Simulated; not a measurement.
System: 4-fluoro-3-methyl-2H-oxete, C₄H₅FO, net charge 0, singlet state. SMILES: O1CC(C)=C1F
Geometry from a B3LYP-D3(BJ)/def2-TZVP optimisation:
```xyz
11

C      2.0730    -0.3381     0.2524
C      0.6025    -0.3348     0.0876
C     -0.3950     0.5299    -0.0761
F     -0.5644     1.8289    -0.1734
O     -1.4825    -0.2883    -0.1485
C     -0.4876    -1.3874     0.0291
H      2.3749    -0.7906     1.2015
H      2.4587     0.6817     0.2341
H      2.5705    -0.8960    -0.5463
H     -0.7114    -1.9295     0.9467
H     -0.5110    -2.0374    -0.8444
```
Charge 0, spin multiplicity 1.

Wanted: atomisation energy (electronic, to ground-state atoms), in eV. Correlated levels leave the core frozen unless marked. Open shells are spin-unrestricted. Spin-orbit coupling is left out. Non-relativistic. The coupled-cluster limit lacks core correlation, which all-electron functionals hold. CBS(X,Y): correlation extrapolated as X^-3; Hartree-Fock from the larger set. The bracket is a focal-point correction in the basis named.

```tsv
level	program	atomisation energy (eV)
PBE-D4/def2-TZVPD	unnamed code + dftd4	…
PBE0-D3(BJ)/def2-TZVP	unnamed code + dftd3	48.71
BHLYP-D4/def2-TZVPD	unnamed code + dftd4	…
B2GP-PLYP-D4/def2-TZVPD	unnamed code + dftd4	47.49
SCS-MP2/6-31G*	unnamed code	44.71
CCSD(T) with core electrons/cc-pwCVTZ	unnamed code	47.02
RI-MP2/CBS(cc-pVTZ,cc-pVQZ)+[CCSD(T)-MP2]/cc-pVTZ	unnamed code	48.03
```

Some entries are withheld; supply them.


- PBE-D4/def2-TZVPD, atomisation energy (eV): 50.06
- BHLYP-D4/def2-TZVPD, atomisation energy (eV): 46.00
